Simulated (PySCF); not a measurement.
Computed vibrations of La(CH3)3

La(CH3)3 (singlet). PySCF 2.14.0, RKS PBE0, La lcecp-1-SVP with ECP46, C def2-SVP, H def2-SVP; non-relativistic Hamiltonian with scalar-relativistic core potentials where named; density fitting; no spin-orbit coupling. Central differences of gradients.

```xyz
13

La    0.0000    0.0000    0.0000
C     2.5136   -0.0234    0.0000
H     2.9301    0.5126   -0.8793
H     2.9301    0.5126    0.8793
H     2.9874   -1.0251    0.0000
C    -1.2365    2.1885    0.0000
H    -1.9090    2.2812   -0.8793
H    -1.9090    2.2812    0.8793
H    -0.6059    3.0997    0.0000
C    -1.2771   -2.1651    0.0000
H    -1.0211   -2.7939   -0.8793
H    -1.0211   -2.7939    0.8793
H    -2.3815   -2.0746    0.0000
```

Run from Python with OMP_NUM_THREADS=2. Where DIIS fails, smearing, a level shift and second-order steps follow.
It took 86 s on 2 threads of Arm Neoverse V2, on a shared host.

Task: What are the harmonic wavenumbers and infrared intensities?

Result: Modes are labelled in C3h; negative numbers are unstable modes, those under 60 cm⁻¹ near the noise; a finer grid moves soft modes by up to 10 cm⁻¹.
```tsv
cm⁻¹	km/mol	symmetry
-104	–	a''
-16	–	e''
-16	–	e''
-12	–	a''
100	1.0	e'
100	1.0	e'
281	90.9	a''
298	0.0	e''
298	0.0	e''
330	0.0	a'
374	90.8	e'
374	90.8	e'
400	0.0	a'
485	83.9	e'
485	83.9	e'
1138	13.2	e'
1138	13.2	e'
1142	0.0	a'
1404	5.1	e'
1404	5.1	e'
1404	0.0	a'
1407	6.6	a''
1409	0.0	e''
1409	0.0	e''
2974	17.7	e'
2974	17.7	e'
2976	0.0	a'
3056	0.0	e''
3056	0.0	e''
3057	107.5	a''
3080	0.0	a'
3081	36.4	e'
3081	36.4	e'
```

Task: Is this a minimum?

Result: No: 1 unstable (and 3 more above −25 cm⁻¹, within the noise); the lowest moves the atoms so:
```
La   0.00  0.00  0.06
C    0.00  0.00 -0.19
H    0.04  0.23 -0.03
H   -0.04 -0.23 -0.03
H    0.00  0.00 -0.43
C    0.00  0.00 -0.19
H   -0.22 -0.08 -0.03
H    0.22  0.08 -0.03
H    0.00  0.00 -0.43
C    0.00  0.00 -0.19
H    0.18 -0.15 -0.03
H   -0.18  0.15 -0.03
H    0.00  0.00 -0.43
```
